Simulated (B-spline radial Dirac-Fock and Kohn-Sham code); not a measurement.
## Magnetic form factor of the 5d shell of Es²²⁺

System: Es²²⁺, configuration [Xe] 4f14 5d9.

Model: Dirac-Fock orbitals of the configuration average with a finite nucleus. Program: a radial atomic solver. ⟨j_K⟩ is the integral of the 5d radial density with the spherical Bessel function j_K(4πsr), s = sin θ/λ.

| s (Å⁻¹) | ⟨j0⟩ | ⟨j2⟩ | ⟨j4⟩ |
| --- | --- | --- | --- |
| 0 | 1.0000 | 0.0000 | 0.0000 |
| 0.05 | 0.9901 | 0.0040 | 0.0000 |
| 0.1 | 0.9607 | 0.0156 | 0.0001 |
| 0.15 | 0.9134 | 0.0341 | 0.0004 |
| 0.2 | 0.8505 | 0.0581 | 0.0013 |
| 0.25 | 0.7749 | 0.0859 | 0.0030 |
| 0.3 | 0.6902 | 0.1158 | 0.0058 |
| 0.35 | 0.5998 | 0.1458 | 0.0101 |
| 0.4 | 0.5076 | 0.1740 | 0.0160 |
| 0.45 | 0.4169 | 0.1988 | 0.0236 |
| 0.5 | 0.3307 | 0.2189 | 0.0328 |
| 0.6 | 0.1811 | 0.2416 | 0.0552 |
| 0.7 | 0.0710 | 0.2395 | 0.0802 |
| 0.8 | 0.0028 | 0.2159 | 0.1037 |
| 0.9 | -0.0288 | 0.1774 | 0.1221 |
| 1 | -0.0329 | 0.1324 | 0.1325 |
| 1.1 | -0.0202 | 0.0882 | 0.1339 |
| 1.2 | 0.0000 | 0.0501 | 0.1269 |
| 1.4 | 0.0373 | 0.0019 | 0.0952 |
| 1.6 | 0.0529 | -0.0109 | 0.0556 |

Radial moments of the shell: ⟨r²⟩ = 0.5422, ⟨r⁴⟩ = 0.4134, ⟨r⁶⟩ = 0.4088 in powers of bohr.

Values without a named source are computed, but for edge energies of neutral atoms, which are taken from tables.
